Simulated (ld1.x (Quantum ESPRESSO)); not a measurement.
**Mn (Z = 25): excitation energies, all-electron against RRKJ**

| Quantity | Value |
| --- | --- |
| Element | Mn |
| Generator | ld1.x (Quantum ESPRESSO) 7.5 |
| Type | norm-conserving RRKJ (Kleinman–Bylander form) |
| Functional | PBE |
| Relativity | scalar-relativistic |
| Frozen core | [Ne] |
| Valence charge | 15 |
| Reference configuration | 3s2 3p6 3d5 4s2 4p0 |
| Partial waves | 3p (bound): rc 0.95 bohr; 3d (bound): rc 1.45 bohr; 3s (bound): rc 0.85 bohr |
| Local potential | the s channel |
| Core correction | none |
| rho0 | 0.02 |

Occupied shells without a wave of their own: 4s. They enter only through the test configuration that unscreens the potential.

Energies are relative to the spin-unpolarised reference configuration 3s2 3p6 3d5 4s2 4p0; without spin polarisation the order of configurations can differ from experiment.

| valence configuration | charge | ΔE all-electron (eV) | error AE − PS (meV) |
| --- | --- | --- | --- |
| 3s2 3p6 3d5 4s1 4p0 | +1 | 8.416 | -61 |
| 3s2 3p6 3d5 4s0 4p0 | +2 | 24.015 | -155 |
| 3s2 3p6 3d4 4s0 4p0 | +3 | 56.534 | -244 |
| 3s2 3p6 3d4 4s2 4p0 | +1 | 13.187 | +31 |
| 3s2 3p6 3d6 4s1 4p0 | 0 | -0.358 | -27 |
| 3s2 3p6 3d5 4s0 4p1 | +1 | 13.156 | -120 |
| 3s2 3p6 3d6 4s0 4p0 | +1 | 6.813 | -74 |

Levels in the configuration 3s2 3p6 3d5 4s0 4p0:

```json
{"level": "3s", "all-electron (eV)": "-103.702", "pseudo (eV)": "-103.805"}
{"level": "3p", "all-electron (eV)": "-72.429", "pseudo (eV)": "-72.522"}
{"level": "3d", "all-electron (eV)": "-24.318", "pseudo (eV)": "-24.421"}
```

The 4s level has no wave, so the channel is fitted at the deeper level alone: the likely source of the large errors.

Timing: the calculation behind this took 1.5 s (wall time) on one thread (processor not recorded).
